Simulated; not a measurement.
Cr octamethylporphyrin (C₂₈H₂₈CrN₄). The state is a quintet with charge 0. Geometry r2SCAN-D4/def2-SVP.

```xyz
61

C     2.908   -4.651   -1.359
C     2.156   -3.695   -0.493
C     1.853   -3.794    0.847
C     2.191   -4.885    1.808
C     1.109   -2.596    1.189
C     0.615   -2.307    2.461
C    -0.104   -1.170    2.829
N    -0.445   -0.145    1.980
C    -1.144    0.764    2.737
C    -1.680    1.960    2.257
C    -1.598    2.435    0.948
N    -0.965    1.789   -0.086
C    -1.117    2.592   -1.191
C    -0.617    2.306   -2.462
C     0.110    1.173   -2.827
N     0.448    0.146   -1.979
C     1.152   -0.760   -2.734
C     1.682   -1.959   -2.257
C     1.592   -2.438   -0.950
N     0.962   -1.791    0.085
C     1.269   -0.297   -4.105
C     1.973   -1.037   -5.193
C     0.616    0.915   -4.163
C     0.430    1.826   -5.330
C    -1.871    3.785   -0.852
C    -2.219    4.869   -1.815
C    -2.173    3.686    0.489
C    -2.932    4.638    1.352
C    -1.251    0.307    4.110
C    -1.945    1.052    5.200
C    -0.599   -0.906    4.168
C    -0.405   -1.812    5.337
H     3.241   -5.532   -0.792
H     2.289   -5.011   -2.198
H     3.804   -4.181   -1.799
H     2.805   -4.512    2.646
H     1.285   -5.332    2.249
H     2.755   -5.693    1.320
H     0.811   -3.042    3.245
H    -2.215    2.585    2.977
H    -0.814    3.041   -3.246
H     2.218   -2.583   -2.976
H     1.928   -0.492   -6.147
H     3.038   -1.196   -4.952
H     1.529   -2.033   -5.359
H     0.905    1.424   -6.236
H    -0.639    1.982   -5.558
H     0.865    2.822   -5.141
H    -2.799    5.668   -1.332
H    -2.821    4.486   -2.657
H    -1.317    5.331   -2.250
H    -3.827    4.164    1.789
H    -2.318    4.999    2.195
H    -3.267    5.518    0.786
H    -3.010    1.218    4.964
H    -1.495    2.046    5.363
H    -1.900    0.507    6.154
H     0.665   -1.977    5.549
H    -0.863   -1.401    6.248
H    -0.853   -2.805    5.160
Cr    0.000    0.000    0.000
```

HSE06 is defined as in plane-wave codes, on full-range PBE exchange. Single mean-field runs in def2-SVP, def2-mTZVP are fitted with def2-universal-jkfit.

(1) Estimate the α-spin orbital energies around the gap (eV) with r2SCAN-D4/def2-SVP, r2SCAN-D4/def2-mTZVP, HSE06-D4/def2-SVP, BHLYP-D4/def2-SVP, ωB97X-V/def2-SVP.

Results:

(1) 
```
orbital  r2SCAN-D4/def2-SVP  r2SCAN-D4/def2-mTZVP  HSE06-D4/def2-SVP  BHLYP-D4/def2-SVP  ωB97X-V/def2-SVP
 HOMO−5               -5.18                 -5.13              -6.04              -7.59             -8.68
 HOMO−4               -4.81                 -4.83              -5.56              -7.31             -8.36
 HOMO−3               -4.76                 -4.77              -5.19              -6.80             -7.76
 HOMO−2               -4.55                 -4.55              -5.19              -6.80             -7.76
 HOMO−1               -4.37                 -4.33              -5.02              -5.81             -6.88
   HOMO               -4.37                 -4.33              -4.91              -5.57             -6.63
   LUMO               -2.42                 -2.43              -2.25              -1.22             -0.49
 LUMO+1               -2.42                 -2.43              -2.25              -1.22             -0.49
 LUMO+2               -1.15                 -1.16              -0.79               0.67              1.64
 LUMO+3               -0.43                 -0.47               0.69               1.51              2.43
 LUMO+4                0.52                  0.44               0.72               2.50              3.53
 LUMO+5                0.89                  0.70               0.95               2.50              3.65
 β HOMO               -4.63                 -4.63              -4.79              -5.39             -6.43
 β LUMO               -2.63                 -2.65              -2.44              -1.39             -0.73
```

Timing: 5 timed runs behind this (inputs of 61 atoms) took 9 to 28 s of wall time each (median 12 s), on one NVIDIA H100 GPU, with 2 threads of AMD EPYC 7R13. Of these: BHLYP-D4/def2-SVP single point, 9 s; r2SCAN-D4/def2-SVP single point, 12 s; r2SCAN-D4/def2-mTZVP single point, 12 s; wB97X-V/def2-SVP single point, 28 s. Launch command: `dft run in.yaml --threads 2 --pin off --events-out ev --progress --plain --max-ram 22528MiB --backend cuda --devices 0, --max-vram 18GiB`. This isn't a like-for-like benchmark. The hosts and some GPUs were shared with other jobs. The program was a development build.
